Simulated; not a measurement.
Reactions of CH5ClOSSi (`CO[SiH](S)Cl`).

Isolated molecules relaxed with PBE0-D4/def2-TZVP; ΔE leaves out vibrations. CCSD(T)/CBS adds triple-zeta CCSD(T) − MP2 to the extrapolated MP2 energy (def2 sets, frozen cores). This one scheme is used for every species, atoms too. Open shells (•) are unrestricted, without spin–orbit coupling. Spin–orbit coupling would lower the free atoms: a little for C, Cl, O, S, Si. Elements past krypton have def2 core potentials. Bonds to I are less sure, by a few kJ/mol each and by 10 to 20 or more in all where they break to atoms, as the def2 sets lack core-valence functions. One conformer a species, not always the lowest.

Problem. Order these by ΔE at CCSD(T)/CBS, lowest first. (An estimate is asked.)
A. `CO[SiH](S)Cl` + H₂O → `O[SiH](S)Cl` + CH₃OH
B. `CO[SiH](S)Cl` + `BO` → `BO[SiH](S)Cl` + CH₃OH
C. `CO[SiH](S)Cl` + HI → `CO[SiH](Cl)I` + H₂S
D. `CO[SiH](S)Cl` + NH₃ → `CO[SiH](N)Cl` + H₂S
E. `CO[SiH](S)Cl` → `[CH2]` (triplet) + `O[SiH](S)Cl`
F. `CO[SiH](S)Cl` → C• + Cl• + 5 H• + O• + S• + Si•
G. `CO[SiH](S)Cl` + CH₄ → `CO[SiH](C)S` + HCl

Solution. C (-24.9 kJ/mol), D (-6.5 kJ/mol), A (+2.9 kJ/mol), B (+12.0 kJ/mol), G (+100.1 kJ/mol), E (+377.6 kJ/mol), F (+3553.7 kJ/mol).

Largest T1 diagnostic: 0.014, for `BO`.

Wall-clock times of runs on species here: PBE0-D4/def2-TZVP vibrational analysis (13 runs), 0.8 s to 4.9 min each. They ran on 2 to 4 threads of AMD EPYC 7R13 or Arm Neoverse V1 (where recorded), plus one NVIDIA H100 GPU for one of the runs. Some shared hosts and GPUs; development build.
